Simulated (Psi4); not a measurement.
Psi4 was given this input:
```
memory 2 GB

molecule {
1 2
C    -0.00000000   -0.00000000   -0.48312722
N     0.00000000    0.00000000    1.54148879
H    -0.00000000   -0.00000000   -1.59285286
}

set {
  basis 3-21g
  reference uhf
  stability_analysis follow
  scf_type pk
}

energy('scf')
print_variables()
```

**Question.** What does this run give for the number of basis functions, nuclear repulsion energy, total energy, <S^2>?

**Answer.** 
The number of basis functions comes out as 20 and the nuclear repulsion energy is 15.0206 Eh. The total energy comes out as -91.8183 Eh and the <S^2> is 2.248.

The system is HCN⁺ with its C–N bond stretched 1.8-fold. Its <S^2> is far above that of a pure doublet, so this is a strongly spin-contaminated, broken-symmetry UHF state. It isn't shown to be the lowest.
